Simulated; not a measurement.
Md3+, 98 electrons, occupied as [Rn] 5f11 6d1 (not the ground configuration). All-electron calculation, scalar-relativistic Kohn-Sham, exchange-only B88, spin-polarised, spherical densities, finite nucleus; open shells are filled with parallel spins first (spin-orbit coupling, left out, can overturn this in heavy ions); Fermi nuclear charge, rms radius 5.89 fm (estimated from 0.836 A^(1/3) + 0.57 fm). Program: a radial shooting solver on a logarithmic mesh with Libxc functionals.

Local quantities along the radius. ELF = 1/(1 + alpha^2) is the electron localisation function; alpha = (tau - tau_W)/tau_unif compares the Pauli kinetic energy density with that of the uniform gas (summed over spins). tau is taken from the large components.

```
   r/bohr * ELF (the largest magnitude, 1, reaches the edge; | marks zero)
0.0007837 |                                                      *
 0.001062 |                                                      *
 0.001439 |                                                      *
 0.001966 |                                                      *
 0.002665 |                                                      *
 0.003612 |                                                      *
 0.004895 |                                                     *
 0.006634 |                                                   *
 0.008991 |                                            *
  0.01219 |                           *
  0.01651 |                 *
  0.02256 |                          *
  0.03058 |                                      *
  0.04144 |                                      *
  0.05616 |                      *
  0.07612 |                      *
   0.1032 |                                     *
   0.1398 |                            *
   0.1895 |                  *
   0.2589 |                                     *
   0.3508 |                             *
   0.4754 |                 *
   0.6444 |                                  *
   0.8733 |                          *
    1.184 |                         *
    1.604 |                            *
    2.174 |                *
     2.97 |  *
    4.025 *
    5.455 *
```

On this mesh the ELF has minima near r = 0.017, 0.065, 0.16, 0.41, 1.0 bohr, which separate the shells, and maxima near 0.036 (0.75), 0.10 (0.69), 0.26 (0.70), 0.64 (0.64), 1.6 (0.53).

The calculation behind this needed 0.35 s on one thread (processor not recorded).
